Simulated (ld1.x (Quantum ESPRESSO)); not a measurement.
## Pseudopotential generation for polonium (Po): TM, BLYP, scalar-relativistic.

The input file (ld1.x (Quantum ESPRESSO) 7.5):

```
&input
   title='Po', zed=84., rel=1, dft='BLYP', iswitch=3,
   config='[Xe] 4f14 5d10 6s2 6p3.5',
   nld=3, rlderiv=2.35, eminld=-5.0, emaxld=5.0, deld=0.02
 /
 &inputp
   pseudotype=2, tm=.true., lloc=2,
   nlcc=.false.,
   file_pseudopw='Po.UPF', file_wfcaegen='ae.wfc', file_wfcncgen='nc.wfc', file_beta='beta', file_chi='chi'
 /
3
6S  1  0   2.00   0.00  1.65  1.65  0.0
6P  2  1   3.50   0.00  2.15  2.15  0.0
5D  3  2  10.00   0.00  1.20  1.20  0.0
 &test
   configts(1)='5d10 6s2 6p3.5'
 /
```

Command:

```bash
ld1.x < Po.in > Po.out
```

Output (shortened: banner, matrices, multipoles, cross overlaps and the repeated all-electron block are left out):

```
Program LD1 v.7.5
     --------------------------- All-electron run ----------------------------

     Po
     scalar relativistic calculation

     atomic number is 84.00
     dft =BLYP   lsd =0 sic =0 latt =0  beta=0.20 tr2=1.0E-14
     Exchange-correlation= BLYP
                           (   1   3   1   3   0   0   0)
     mesh =1283 r(mesh) =  98.90732 a.u. xmin = -7.00 dx = 0.01250
     1 Ry =  13.60569312 eV, c = 137.03599908

     n l     nl                  e(Ry)          e(Ha)          e(eV)
     1 0     1S 1( 2.00)     -6857.6457     -3428.8229    -93303.0233
     2 0     2S 1( 2.00)     -1237.9120      -618.9560    -16842.6514
     2 1     2P 1( 6.00)     -1055.6731      -527.8366    -14363.1643
     3 0     3S 1( 2.00)      -300.6442      -150.3221     -4090.4722
     3 1     3P 1( 6.00)      -248.7852      -124.3926     -3384.8947
     4 0     4S 1( 2.00)       -70.1227       -35.0613      -954.0675
     4 1     4P 1( 6.00)       -53.1416       -26.5708      -723.0281
     3 2     3D 1(10.00)      -197.5929       -98.7964     -2688.3882
     5 0     5S 1( 2.00)       -12.9248        -6.4624      -175.8502
     5 1     5P 1( 6.00)        -8.0889        -4.0445      -110.0555
     4 2     4D 1(10.00)       -34.0110       -17.0055      -462.7434
     4 3     4F 1(14.00)       -13.0092        -6.5046      -176.9990
     5 2     5D 1(10.00)        -2.7258        -1.3629       -37.0858
     6 0     6S 1( 2.00)        -1.5209        -0.7605       -20.6931
     6 1     6P 1( 3.50)        -0.6646        -0.3323        -9.0428

     final scf error:  8.4E-15 reached in  27 iterations

     Etot =  -44387.385159 Ry,  -22193.692579 Ha, -603921.141000 eV

     Ekin =   50556.940526 Ry,   25278.470263 Ha,  687862.218033 eV
     Encl = -111087.939425 Ry,  -55543.969713 Ha,-1511428.413483 eV
     Eh   =   16951.128794 Ry,    8475.564397 Ha,  230631.856460 eV
     Exc  =    -807.515054 Ry,    -403.757527 Ha,  -10986.802011 eV

     normalization and overlap integrals

     s(1S/1S) =  1.000000  <r> =   0.0155  <r2> =    0.0003  r(max) =   0.0095
     s(2S/2S) =  1.000000  <r> =   0.0654  <r2> =    0.0051  r(max) =   0.0554
     s(2P/2P) =  1.000000  <r> =   0.0597  <r2> =    0.0044  r(max) =   0.0465
     s(3S/3S) =  1.000000  <r> =   0.1687  <r2> =    0.0326  r(max) =   0.1563
     s(3P/3P) =  1.000000  <r> =   0.1711  <r2> =    0.0340  r(max) =   0.1563
     s(4S/4S) =  1.000000  <r> =   0.3700  <r2> =    0.1544  r(max) =   0.3479
     s(4P/4P) =  1.000000  <r> =   0.3954  <r2> =    0.1776  r(max) =   0.3703
     s(3D/3D) =  1.000000  <r> =   0.1551  <r2> =    0.0281  r(max) =   0.1280
     s(5S/5S) =  1.000000  <r> =   0.8088  <r2> =    0.7323  r(max) =   0.7552
     s(5P/5P) =  1.000000  <r> =   0.9206  <r2> =    0.9544  r(max) =   0.8346
     s(4D/4D) =  1.000000  <r> =   0.4143  <r2> =    0.1979  r(max) =   0.3750
     s(4F/4F) =  1.000000  <r> =   0.4290  <r2> =    0.2191  r(max) =   0.3351
     s(5D/5D) =  1.000000  <r> =   1.1746  <r2> =    1.5901  r(max) =   0.9942
     s(6S/6S) =  1.000000  <r> =   2.0346  <r2> =    4.6679  r(max) =   1.7890
     s(6P/6P) =  1.000000  <r> =   2.7264  <r2> =    8.5126  r(max) =   2.2686

     ------------------------ End of All-electron run ------------------------

     --------------------- Generating NC pseudopotential ---------------------

      Generating local pot.: lloc=2, matching radius rcloc =   1.2000

      Wfc   6S  rcut= 1.639  Using Troullier-Martins method

      Wfc   6P  rcut= 2.158  Using Troullier-Martins method

     ------------------- End of pseudopotential generation -------------------

     Computing logarithmic derivative in   2.34071
     Message from routine run_pseudo:
     Warning: convergence not achieved
     Computing logarithmic derivative in   2.34071
     Computing the partial wave expansion
     R is outside the sphere for l=    0 j= 0.00
     R is outside the sphere for l=    1 j= 0.00
       no projector for channel:   2

     ---------------------- Testing the pseudopotential ----------------------

     Po
     scalar relativistic calculation

     atomic number is 84.00   valence charge is 16.00
     dft =BLYP   lsd =0 sic =0 latt =0  beta=0.20 tr2=1.0E-14
     mesh =1283 r(mesh) =  98.90732 xmin = -7.00 dx = 0.01250

     n l     nl             e AE (Ry)        e PS (Ry)    De AE-PS (Ry)
     3 2     5D   1(10.00)       -2.72575       -2.72579        0.00003
     1 0     6S   1( 2.00)       -1.52092       -1.52092        0.00001
     2 1     6P   1( 3.50)       -0.66463       -0.66463        0.00000

     eps = 8.3E-11  iter =201

     Etot =  -44387.385159 Ry,  -22193.692579 Ha, -603921.141000 eV
     Etotps =  -164.063784 Ry,     -82.031892 Ha,   -2232.201494 eV

     Ekin =      87.549585 Ry,      43.774793 Ha,    1191.172791 eV
     Encl =    -375.958370 Ry,    -187.979185 Ha,   -5115.174204 eV
     Ehrt =     136.535044 Ry,      68.267522 Ha,    1857.653903 eV
     Ecxc =     -17.249725 Ry,      -8.624862 Ha,    -234.694459 eV
     Epseu=       5.059682 Ry,       2.529841 Ha,      68.840475 eV

     ---------------------- End of pseudopotential test ----------------------
```

Note: ghost states, extra bound levels that the all-electron valence spectrum of the same l lacks: s at -93.7 eV, p at -28.3 eV. A true bound ghost makes a file unfit for plane-wave use.

Generation and configuration tests took about 4.6 s on one core of a shared server CPU.

Transferability test of the new file with ld1.x, input:

```
&input
   title='Po', zed=84., rel=1, dft='BLYP', iswitch=2,
   config='[Xe] 4f14 5d10 6s2 6p3.5'
 /
 &test
   file_pseudo='Po.UPF', nconf=8,
   configts(1)='5d10 6s2 6p3.5',
   configts(2)='5d10 6s2 6p4',
   configts(3)='5d10 6s2 6p3',
   configts(4)='5d10 6s2 6p2',
   configts(5)='5d10 6s2 6p1',
   configts(6)='5d10 6s2 6p4.3',
   configts(7)='5d10 6s1 6p5',
   configts(8)='5d10 6s0 6p6'
 /
```

```bash
ld1.x < Po.test.in > Po.test.out
```

Pseudopotential blocks of its output, shortened (energy terms left out; the distinct warnings before each block abridged to one line each):

```
     Warning: convergence not achieved
     ---------------------- Testing the pseudopotential ----------------------

     n l     nl             e AE (Ry)        e PS (Ry)    De AE-PS (Ry)
     3 2     5D   1(10.00)       -2.72575       -2.72579        0.00003
     1 0     6S   1( 2.00)       -1.52092       -1.52092        0.00001
     2 1     6P   1( 3.50)       -0.66463       -0.66463        0.00000

     eps = 2.0E-08  iter =201

     Etot =  -44387.385159 Ry,  -22193.692579 Ha, -603921.140999 eV
     Etotps =  -164.063784 Ry,     -82.031892 Ha,   -2232.201494 eV

     ---------------------- End of pseudopotential test ----------------------

          Warning: convergence not achieved
     ---------------------- Testing the pseudopotential ----------------------

     n l     nl             e AE (Ry)        e PS (Ry)    De AE-PS (Ry)
     3 2     5D   1(10.00)       -2.42497       -2.42469       -0.00028
     1 0     6S   1( 2.00)       -1.23468       -1.23436       -0.00032
     2 1     6P   1( 4.00)       -0.40296       -0.40277       -0.00018

     eps = 2.8E-09  iter =201

     Etot =  -44387.651079 Ry,  -22193.825540 Ha, -603924.759032 eV
     Etotps =  -164.329785 Ry,     -82.164892 Ha,   -2235.820620 eV
     dEtot_ae =      -0.265920 Ry
     dEtot_ps =      -0.266001 Ry,   Delta E=       0.000080 Ry

     ---------------------- End of pseudopotential test ----------------------

          Warning: convergence not achieved
     ---------------------- Testing the pseudopotential ----------------------

     n l     nl             e AE (Ry)        e PS (Ry)    De AE-PS (Ry)
     3 2     5D   1(10.00)       -3.05141       -3.05129       -0.00012
     1 0     6S   1( 2.00)       -1.82762       -1.82791        0.00029
     2 1     6P   1( 3.00)       -0.94497       -0.94514        0.00017

     eps = 3.7E-09  iter =201

     Etot =  -44386.983656 Ry,  -22193.491828 Ha, -603915.678285 eV
     Etotps =  -163.662043 Ry,     -81.831022 Ha,   -2226.735535 eV
     dEtot_ae =       0.401502 Ry
     dEtot_ps =       0.401741 Ry,   Delta E=      -0.000239 Ry

     ---------------------- End of pseudopotential test ----------------------

          Warning: convergence not achieved
     ---------------------- Testing the pseudopotential ----------------------

     n l     nl             e AE (Ry)        e PS (Ry)    De AE-PS (Ry)
     3 2     5D   1(10.00)       -3.76396       -3.76127       -0.00269
     1 0     6S   1( 2.00)       -2.48989       -2.49015        0.00026
     2 1     6P   1( 2.00)       -1.55098       -1.55100        0.00002

     eps = 6.0E-08  iter =201

     Etot =  -44385.740879 Ry,  -22192.870440 Ha, -603898.769439 eV
     Etotps =  -162.418477 Ry,     -81.209238 Ha,   -2209.815953 eV
     dEtot_ae =       1.644279 Ry
     dEtot_ps =       1.645307 Ry,   Delta E=      -0.001028 Ry

     ---------------------- End of pseudopotential test ----------------------

          Warning: convergence not achieved
     Warning: n=1, l=0 expected 0 nodes, found 1
     Warning: n=2, l=1 expected 0 nodes, found 1
     ---------------------- Testing the pseudopotential ----------------------

     n l     nl             e AE (Ry)        e PS (Ry)    De AE-PS (Ry)
     3 2     5D   1(10.00)       -4.54420       -5.35939        0.81519  !
     1 0     6S   1( 2.00)       -3.20440       -3.95563        0.75123  !
     2 1     6P   1( 1.00)       -2.20624       -2.23998        0.03374  !

     eps = 1.1E-08  iter =201

     Etot =  -44383.866883 Ry,  -22191.933441 Ha, -603873.272421 eV
     Etotps =  -160.236467 Ry,     -80.118234 Ha,   -2180.128198 eV
     dEtot_ae =       3.518276 Ry
     dEtot_ps =       3.827317 Ry,   Delta E=      -0.309041 Ry

     ---------------------- End of pseudopotential test ----------------------

          Warning: convergence not achieved
     ---------------------- Testing the pseudopotential ----------------------

     n l     nl             e AE (Ry)        e PS (Ry)    De AE-PS (Ry)
     3 2     5D   1(10.00)       -2.25864       -2.25805       -0.00059
     1 0     6S   1( 2.00)       -1.07488       -1.07439       -0.00049
     2 1     6P   1( 4.30)       -0.25668       -0.25642       -0.00026

     eps = 1.0E-09  iter =201

     Etot =  -44387.749753 Ry,  -22193.874877 Ha, -603926.101565 eV
     Etotps =  -164.428441 Ry,     -82.214221 Ha,   -2237.162915 eV
     dEtot_ae =      -0.364595 Ry
     dEtot_ps =      -0.364658 Ry,   Delta E=       0.000063 Ry

     ---------------------- End of pseudopotential test ----------------------

          Warning: convergence not achieved
     ---------------------- Testing the pseudopotential ----------------------

     n l     nl             e AE (Ry)        e PS (Ry)    De AE-PS (Ry)
     3 2     5D   1(10.00)       -2.53978       -2.54730        0.00752  !
     1 0     6S   1( 1.00)       -1.30654       -1.30803        0.00149
     2 1     6P   1( 5.00)       -0.44832       -0.44851        0.00019

     eps = 2.8E-08  iter =201

     Etot =  -44386.806079 Ry,  -22193.403039 Ha, -603913.262218 eV
     Etotps =  -163.484114 Ry,     -81.742057 Ha,   -2224.314688 eV
     dEtot_ae =       0.579080 Ry
     dEtot_ps =       0.579670 Ry,   Delta E=      -0.000590 Ry

     ---------------------- End of pseudopotential test ----------------------

          ---------------------- Testing the pseudopotential ----------------------

     n l     nl             e AE (Ry)        e PS (Ry)    De AE-PS (Ry)
     3 2     5D   1(10.00)       -2.64941       -2.66645        0.01704  !
     1 0     6S   1( 0.00)       -1.37402       -1.37848        0.00446
     2 1     6P   1( 6.00)       -0.49123       -0.49195        0.00071

     eps = 9.4E-15  iter = 22

     Etot =  -44385.935586 Ry,  -22192.967793 Ha, -603901.418561 eV
     Etotps =  -162.611111 Ry,     -81.305555 Ha,   -2212.436871 eV
     dEtot_ae =       1.449573 Ry
     dEtot_ps =       1.452673 Ry,   Delta E=      -0.003100 Ry

     ---------------------- End of pseudopotential test ----------------------
```
